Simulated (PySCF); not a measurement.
In(OH)3(OH2) (H5InO4), SMILES O.[OH][In]([OH])[OH] (of its parts, which are bonded in the computed structure), neutral, multiplicity 1.

Geometry: PBE-D3(BJ)/def2-SVP. The structure was generated by enumeration; whether it is a known compound was not checked. The def2 effective core potentials stand for the cores of In; spin–orbit coupling is left out. One conformer was computed; it need not be the lowest.

These are PySCF with PBE-D3(BJ)/def2-SVP values and carry that method's errors.

Frequencies are harmonic and unscaled.

Computed normal modes with their intensities:
| mode | ν (cm⁻¹) | IR (km/mol) | moving atoms (share of kinetic energy) |
|---|---|---|---|
| 1 | 65 | 13.0 | O 82 %, H 13 % |
| 2 | 102 | 8.0 | O 71 %, In 16 %, H 13 % |
| 3 | 112 | 18.6 | O 81 %, H 10 %, In 9 % |
| 4 | 119 | 16.0 | O 71 %, In 22 % |
| 5 | 189 | 80.5 | H 90 %, O 9 % |
| 6 | 221 | 30.3 | H 77 %, O 23 % |
| 7 | 246 | 77.5 | O 69 %, H 16 %, In 15 % |
| 8 | 274 | 6.7 | O 76 %, H 19 % |
| 9 | 320 | 30.5 | H 89 %, O 11 % |
| 10 | 494 | 156.9 | H 87 %, O 12 % |
| 11 | 522 | 22.1 | O 86 %, H 11 % |
| 12 | 559 | 94.9 | O 82 %, In 10 % |
| 13 | 569 | 47.5 | H 68 %, O 30 % |
| 14 | 594 | 89.7 | O 68 %, In 17 %, H 15 % |
| 15 | 759 | 49.5 | H 92 % |
| 16 | 819 | 54.2 | H 94 % |
| 17 | 850 | 100.0 | H 93 % |
| 18 | 985 | 261.5 | H 94 % |
| 19 | 1591 | 35.8 | H 94 % |
| 20 | 3053 | 348.7 | H 94 % |
| 21 | 3701 | 57.3 | H 94 % |
| 22 | 3704 | 58.5 | H 94 % |
| 23 | 3708 | 36.6 | H 94 % |
| 24 | 3718 | 35.3 | H 94 % |
